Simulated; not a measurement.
Reactions of ClFH$_{4}$SiSn (`[F][SnH]([SiH3])[Cl]`).

Program: an electronic-structure code. Geometries: PBE0-D4/def2-TZVP. ΔE: electronic, gas phase. CBS: MP2 limit from def2 TZ/QZ plus the TZ coupled-cluster correction, frozen cores. This one scheme is used for every species. Double bonds are as drawn, so ΔE can hold a change between cis and trans. DFT in def2-TZVPP. def2 core potentials past Kr. For Br, Ge, Sn outer-core shells are correlated without core-valence functions, which leaves a few kJ/mol of doubt a bond. Scalar relativity is left out up to krypton. One conformer a species, not always the lowest.

```csv
reaction,ωB97X-V (eV),B2PLYP (eV),HF/CBS(def2) (eV),CCSD(T)/CBS(def2) (eV)
`[F][SnH]([SiH3])[Cl]` + `CCOC(F)(F)F` → `[F][SnH]([Cl])[O]C(F)(F)F` + `CC[SiH3]`,-0.51,-0.51,-0.52,-0.57
`[F][SnH]([SiH3])[Cl]` + `C/N=C/NC` → `C[NH][SnH]([F])[Cl]` + `C/N=C\[SiH3]`,0.68,0.67,0.67,0.54
`[F][SnH]([SiH3])[Cl]` + NH₃ → `[NH2][SnH]([F])[Cl]` + SiH₄,0.25,0.24,0.17,0.27
`[F][SnH]([SiH3])[Cl]` + `F[SiH]1[SiH2][SiH2]1` → `[F][Sn]([F])([SiH3])[Cl]` + `[SiH2]1[SiH2][SiH2]1`,0.42,0.44,0.50,0.42
`[F][SnH]([SiH3])[Cl]` + `FC1C=C1` → `[SiH3][SnH2][Cl]` + `FC1(F)C=C1`,1.11,1.21,1.14,1.23
`[F][SnH]([SiH3])[Cl]` + `CC[N](C)[AlH2]` → `CC[N](C)[SnH]([F])[Cl]` + `[AlH2][SiH3]`,1.18,1.27,1.25,1.13
`[F][SnH]([SiH3])[Cl]` + `N[SiH]1C=N1` → `[NH2][SnH]([F])[Cl]` + `[SiH3][SiH]1C=N1`,0.85,0.84,1.05,0.82
`[F][SnH]([SiH3])[Cl]` + `F[CH2][AlH][Br]` → `F[CH2][AlH][SiH3]` + `[F][SnH]([Cl])[Br]`,0.98,1.03,1.00,1.00
`[F][SnH]([SiH3])[Cl]` + `C[O][Ge]([F])([F])[F]` → `C[O][SnH]([F])[Cl]` + `[F][Ge]([F])([F])[SiH3]`,0.15,0.16,0.31,0.13
`[F][SnH]([SiH3])[Cl]` + `C=CO[SiH2]C` → `[CH3][SnH]([SiH3])[Cl]` + `C=CO[SiH2]F`,-0.70,-0.78,-0.84,-0.81
```

Largest T1 diagnostic: 0.017, for `[SiH3][SiH]1C=N1`.

Wall-clock times of runs on species here (4 to 16 atoms): PBE0-D4/def2-TZVPP single point (30 runs), 0.45 to 24 s each on 2 to 4 threads, plus one NVIDIA H100 GPU for 4 of the runs; PBE0-D4/def2-TZVP vibrational analysis (26 runs), 7.5 s to 5.9 min each on 2 to 4 threads, plus one NVIDIA H100 GPU for 2 of the runs. They ran on various AMD EPYC, Arm Neoverse and Intel Xeon processors (where recorded). Some hosts and some GPUs were shared, and the program was a development build.
